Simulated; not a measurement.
FeCpI(PF3)2 (C5H5F6FeIP2), 20 atoms. Hardware: 6 threads of Intel Xeon on a shared host.

In the def2 sets I takes a core potential; there is no spin–orbit coupling. Correlated methods freeze 30 core orbitals; core or outer-core shells of Fe, I are correlated, in sets that lack core-valence functions.

Problem. How many basis functions does each of these runs have, and roughly what does it cost? PBE-D4/def2-SVP, charge 1 doublet at the geometry of the charge 0 singlet, energy, from earlier orbitals; r2SCAN-D4/def2-SVP, charge 1 doublet at the geometry of the charge 0 singlet, energy, from earlier orbitals; PBE0-D4/def2-SVP, charge 0 quintet, energy with a search over starts; PBE0-D4/def2-SVP, charge 0 triplet, energy, from earlier orbitals; r2SCAN-D4/def2-SVP, charge 0 quintet, energy, from earlier orbitals; PBE0-D4/def2-TZVP, charge 0 singlet, energy, from earlier orbitals; PBE0-D4/def2-SVP, charge 1 doublet at the geometry of the charge 0 singlet, energy; PBE0-D4/def2-SVP, charge 0 singlet, relaxation, 8 steps; PBE0-D4/def2-SVP, charge 0 triplet, relaxation, 18 steps; PBE0-D4/def2-SVP, charge 0 quintet, relaxation, 19 steps; MP2/def2-SVP, charge 0 singlet, energy, from earlier orbitals; PBE-D4/def2-SVP, charge 0 quintet, energy, from earlier orbitals.

Solution. Other jobs shared the machine, so times can vary by a factor of up to 3. A dash marks memory too small to be measured apart from the calling script's.

```
                                                                                                        run  functions  fitting or Cholesky vectors  wall time  peak host memory (GiB)
                                           PBE-D4/def2-SVP, charge 0 quintet, energy, from earlier orbitals        272                         3078        8 s                       –
   PBE-D4/def2-SVP, charge 1 doublet at the geometry of the charge 0 singlet, energy, from earlier orbitals        272                         3078       11 s                       –
                                        r2SCAN-D4/def2-SVP, charge 0 quintet, energy, from earlier orbitals        272                         3078       16 s                    0.98
                                              MP2/def2-SVP, charge 0 singlet, energy, from earlier orbitals        272                         2737       19 s                     1.4
                                          PBE0-D4/def2-SVP, charge 0 triplet, energy, from earlier orbitals        272                         2736       21 s                     1.9
r2SCAN-D4/def2-SVP, charge 1 doublet at the geometry of the charge 0 singlet, energy, from earlier orbitals        272                         3078       21 s                       1
                                         PBE0-D4/def2-TZVP, charge 0 singlet, energy, from earlier orbitals        540                         3836       35 s                     4.7
                         PBE0-D4/def2-SVP, charge 1 doublet at the geometry of the charge 0 singlet, energy        272                         2735       36 s                     2.2
                                       PBE0-D4/def2-SVP, charge 0 quintet, energy with a search over starts        272                         2740       52 s                     2.2
                                                    PBE0-D4/def2-SVP, charge 0 singlet, relaxation, 8 steps        272                         3019       99 s                     1.5
                                                   PBE0-D4/def2-SVP, charge 0 quintet, relaxation, 19 steps        272                         3019    6.5 min                     1.8
                                                   PBE0-D4/def2-SVP, charge 0 triplet, relaxation, 18 steps        272                         3019    7.9 min                     2.3
```
